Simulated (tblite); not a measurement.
Compound: C5H2FN2P.
Numbering: `[N:1]#[C:2][c:3]1[cH:4][c:5]([F:6])[p:7][cH:8][n:9]1` (hydrogens: H10 on C4; H11 on C8)

Method: GFN2-xTB as coded in tblite; computed harmonic values from a numerical Hessian at the method's own geometry, unscaled. The method is semi-empirical: single wavenumbers can be off by several per cent or more.

Harmonic wavenumbers (cm⁻¹): 92.6, 127.1, 164.1, 277.9, 333.7, 351.7, 419.9, 463.3, 528.2, 529.3, 635.7, 652.3, 756.5, 796.3, 830.7, 867.6, 955.7, 1093.5, 1192.4, 1253.0, 1326.3, 1371.9, 1428.7, 1523.1, 2377.2, 3015.1, 3085.4.

A = 2783, B = 1032, C = 752.7 MHz; mass 139.994 u (most abundant isotopes); point group Cs, symmetry number 1.

Task: Zero-point energy?

Result: Half the sum of the wavenumbers: 13225 cm⁻¹ = 158.20 kJ/mol.

Task: What is S at 298.15 K and 1 bar for an ideal gas of classical rigid rotors and harmonic oscillators?

Result: Translation 170.49, rotation 122.96, vibration 74.28: S = 367.7 J/(mol K).

Task: And Cp and H(298.15 K) − H(0)?

Result: Cp = 124.13 J/(mol K), of which vibrations give 90.87 (their classical limit is 27 R = 224.5); H(298.15 K) − H(0) = 22.77 kJ/mol without the zero-point energy, 12.86 from vibrations.

Task: Blend soft modes into free rotors: weight 1/[1 + (100 cm⁻¹/ν̃)⁴] for the oscillator and the rest for a rotor with moment μB/(μ + B), μ = h/(8π²ν), B = 10⁻⁴⁴ kg m². What vibrational entropy results?

Result: 72.23 J/(mol K) in place of 74.28, which changes −T·S at 298.15 K by +0.61 kJ/mol.

Task: Which modes carry the vibrational entropy at 298.15 K?

Result: 92.6 cm⁻¹: 15.08; 127.1 cm⁻¹: 12.51; 164.1 cm⁻¹: 10.47; 277.9 cm⁻¹: 6.47; 333.7 cm⁻¹: 5.20; 351.7 cm⁻¹: 4.85 J/(mol K); the other 21 give 19.71 together.

Task: What must be added to the electronic energy to get the Gibbs energy at 298.15 K and 1 bar?

Result: ZPE + [H(298.15 K) − H(0)] − T·S = 158.20 + 22.77 − 109.64 = 71.33 kJ/mol.

Task: How do the functions run with temperature in this model?

Result: 
```
 T (K)  S (J/(mol K))  Cp (J/(mol K))  H − H(0) (kJ/mol)  G − H(0) (kJ/mol)  ln q(vib)
    50          237.8            43.0               1.81             -10.08       0.11
   100          272.7            59.5               4.37             -22.90       0.62
373.15          397.7           143.5              32.83            -115.58       5.06
   500          443.5           168.9              52.73            -169.00       7.29
   750          518.5           200.1              99.26            -289.61      11.46
  1000          578.7           217.9             151.70            -427.02      15.22
```

q(vib) and H(0) count from the zero-point level.

Hindered rotation and anharmonicity are outside this model.
